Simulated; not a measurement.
I, charge -1, singlet (a state made from the parent by changing its charge) (all electrons, no relativity) (a gas-phase anion, which may not be bound at this level); B3LYP/STO-3G.

The program was given this input:
Input:
```yaml
crystal:
  periodic: [false, false, false]
  atoms:
    - {symbol: I, position_ang: [0.00000000, 0.00000000, 0.00000000]}
basis:
  gaussian:
    orbitals: STO-3G
hamiltonian:
  xc: b3lyp
total_charge: -1
```

It wrote (shortened):

```
Functional definition: B3LYP
251 factors; integrals over basis functions are off by at most 3.0e-6 eV
mean field evaluation 1: about -186473.4051 eV, gradient 0.0e0 eV
mean field evaluation 2: about -186473.4060 eV, gradient 0.0e0 eV
mean field -186473.40600275 eV, -6852.7712743867 hartree, gradient 0.0e0 eV, S^2 0.000000; 0 other end points of the search recorded, 0 dependent functions left out
reference -186473.40609096 eV, -6852.7712776285 hartree; 27, 27 occupied and 0, 0 virtual orbitals, 251 factors
Total energy: -186473.40609096 eV, -6852.7712776285 hartree
```
